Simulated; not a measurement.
Ca+, configuration [Ar] 4s1 (the NIST ground configuration).

All-electron calculation, scalar-relativistic Kohn-Sham, LDA (Slater exchange, VWN5 correlation), spin-unpolarised, spherical densities, finite nucleus; Fermi nuclear charge, rms radius 3.4776 fm. Program: a radial shooting solver on a logarithmic mesh with Libxc functionals.

Energy parts (Ry):
| part | energy |
|---|---|
| total | -1356.92018 |
| kinetic | 1365.29138 |
| electron-nucleus | -3216.54339 |
| Hartree | 562.62892 |
| exchange-correlation | -68.29709 |

Orbitals (lengths in bohr, moments of r in powers of bohr; r(max) is where P^2 peaks):
1s: occ. 2; eigenvalue (Ry) -289.9592; r(max) 0.05040
2s: occ. 2; eigenvalue (Ry) -30.88383; r(max) 0.3007
2p: occ. 6; eigenvalue (Ry) -25.11176; r(max) 0.2465
3s: occ. 2; eigenvalue (Ry) -3.95490; r(max) 0.9926
3p: occ. 6; eigenvalue (Ry) -2.56710; r(max) 1.045
4s: occ. 1; eigenvalue (Ry) -0.67385; r(max) 3.107

The highest occupied level is 4s at -9.168 eV. For comparison, the ionisation energy in NIST's Atomic Spectra Database is 11.872 eV (measured). In exact Kohn-Sham theory the highest level is minus the ionisation energy, but local and semilocal functionals leave it too shallow, through self-interaction and a potential that decays too fast; potentials with the right tail come closer. Summed over all electrons, <r^2> = 30.01 bohr^2, which gives a Langevin (diamagnetic) susceptibility term of -23.8 x 10^-6 cm^3/mol. The electron density at the nucleus is 6149 e/bohr^3 (large components only).

Beside tabulated values, note that spin-unpolarised runs miss the spin-polarisation part of the exchange energy of open shells.

Run time: the run behind this needed 0.07 s (wall time) on one thread (processor not recorded).
